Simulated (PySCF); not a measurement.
**[Gd(C4H4)H2]−: from a saddle point downhill**

PySCF 2.14.0, RKS PBE0, Gd lcecp-1-SVP with ECP53, C def2-SVP, H def2-SVP; non-relativistic Hamiltonian with scalar-relativistic core potentials where named; density fitting; no spin-orbit coupling. Relaxed within the symmetry of its start, the geometry (C2v) is

```xyz
11

Gd    0.0000    0.0000   -0.5609
C     0.7286    0.7243    1.7599
C    -0.7286    0.7243    1.7599
C    -0.7286   -0.7243    1.7599
C     0.7286   -0.7243    1.7599
H     1.5009    1.4874    1.8779
H    -1.5009    1.4874    1.8779
H    -1.5009   -1.4874    1.8779
H     1.5009   -1.4874    1.8779
H     1.8473    0.0000   -1.7232
H    -1.8473    0.0000   -1.7232
```

and its lowest harmonic modes are -207, -84, 162, 257, 306, 310 cm⁻¹ (negative: unstable). It was moved along the lowest mode and relaxed again, within the group Cs that the move left.

(1) Where does it end, and how much lower?

(2) How do the contacts change?

(3) Is the end a minimum?

An lcecp potential fixes the number of 4f electrons, so in runs with it no electron can move into or out of that shell.

State: singlet in the valence, with the 4f electrons in the core potential.

Results:

(1) In Cs, 0.041 eV lower, after 12 steps:
```xyz
11

Gd    0.1199    0.0000   -0.5908
C     0.6974    0.7491    1.6678
C    -0.7573    0.7056    1.8250
C    -0.7573   -0.7056    1.8250
C     0.6974   -0.7491    1.6678
H     1.4433    1.4439    2.0665
H    -1.5539    1.4562    1.7620
H    -1.5539   -1.4562    1.7620
H     1.4433   -1.4439    2.0665
H     1.6691    0.0000   -2.1308
H    -1.8815    0.0000   -1.3768
```

(2) 
```json
{"contact": "Gd1–C2 (C4H4)", "saddle (Å)": "2.538", "end (Å)": "2.449"}
{"contact": "Gd1–H10 (H)", "saddle (Å)": "2.183", "end (Å)": "2.184"}
{"contact": "Gd1–H11 (H)", "saddle (Å)": "2.183", "end (Å)": "2.150"}
```


(3) Yes; lowest modes 78, 189, 202, 261, 324, 348 cm⁻¹.

Run times: 4 timed runs behind this (inputs of 11 atoms) took 57 s to 3.7 min of wall time each, on 2 threads of Arm Neoverse V1. The hosts were shared with other jobs, which can slow a run.
